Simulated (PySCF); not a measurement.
Order these species by their calculated properties.

Each SMILES stands for a single optimised conformer of the isolated species, non-relativistic unless stated; the electronic structure was computed with PySCF and density fitting.

Dipoles, sizes and rotational constants follow the conformer. The torsions of the flexible species, by atom-mapped SMILES:
- `[CH2:1][CH2:2][CH2:3][C:4](=[O:5])[O:6][C:7]([CH3:8])=[O:9]`: C1–C2–C3–C4 -174°, C2–C3–C4–O5 8°, C3–C4–O6–C7 178°, C4–O6–C7–C8 177°
- `[H]/[C:1]=[CH:2]\[S:3][CH2:4][S@@:5]([CH3:6])=[O:7]`: C1–C2–S3–C4 167°, C2–S3–C4–S5 64°, S3–C4–S5–C6 169°
- `[F:1][CH2:2][C:3]#[C:4][CH2:5][C:6]([F:7])([F:8])[F:9]`: C4–C5–C6–F7 60°
- `[CH2:1]=[CH:2][CH2:3][NH2:4]`: C1–C2–C3–N4 -133°, H–N4–C3–C2 -179°, H–N4–C3–C2 62°
- `[SiH3:1][NH:2][SiH:3]1[CH2:4][SiH2:5][CH2:6]1`: Si1–N2–Si3–C4 -38°
- `[CH2:1]=[CH:2][O:3]/[CH:4]=[C:5]\[F:6]`: C1–C2–O3–C4 -175°, C2–O3–C4–C5 6°
- `[F:1][C@@H:2]1[CH+:3][CH:4][C@@H:5]1[C:6]([F:7])([F:8])[F:9]`: C4–C5–C6–F7 -46°

The conformers of `[CH2]C(=C)[C@H](CO)OC=O` [doublet state], `[CH2]/C=C\OCCC(=O)O` [doublet state] and `O[CH]O[C@@H]1CC[C@H]2O[C@@H]12` [doublet state] aren't listed.

Task: Rank by smallest rotational constant, highest first (GFN2-xTB).
A. `FCC#CCC(F)(F)F`
B. `[H]/[C]=C\SC[S@@](C)=O` [radical]
C. `NCC=C`
D. `[CH2]CCC(=O)OC(C)=O` [radical]
E. `[CH2]C#CC=C` [radical]
F. `C/C=C1[C]=C/1` [radical]
G. `[SiH3]N[SiH]1C[SiH2]C1`

Result: C (4.098 GHz), F (3.009 GHz), E (2.190 GHz), G (1.046 GHz), B (0.875 GHz), D (0.646 GHz), A (0.593 GHz).

Task: Rank by isotropic g value, highest first (unrestricted B3LYP/pcH-1, mean-field spin–orbit at GFN2-xTB geometries).
A. `O[CH]O[C@@H]1CC[C@H]2O[C@@H]12` [radical]
B. `C#C[C]1CC1` [radical]
C. `C=C([C@@H](OC=O)CO)[CH2]` [radical]
D. `C[S@@](=O)CS/C=[C]\[H]` [radical]
E. `[CH2]/C=C\OCCC(=O)O` [radical]
F. `F[C@@H]1[CH+][CH][C@@H]1C(F)(F)F` [radical]
G. `C=CO/C=[C]\F` [radical]

Result: F (2.00391), A (2.00339), G (2.00319), E (2.00296), B (2.00277), C (2.00264), D (2.00174).

Timing: 13 timed runs behind this (inputs of 10 to 18 atoms) took 13 s to 1.8 min of wall time each (median 52 s), on one thread of various AMD EPYC, Arm Neoverse and Intel Xeon processors (where recorded). Some hosts were shared with other jobs, which can slow a run.
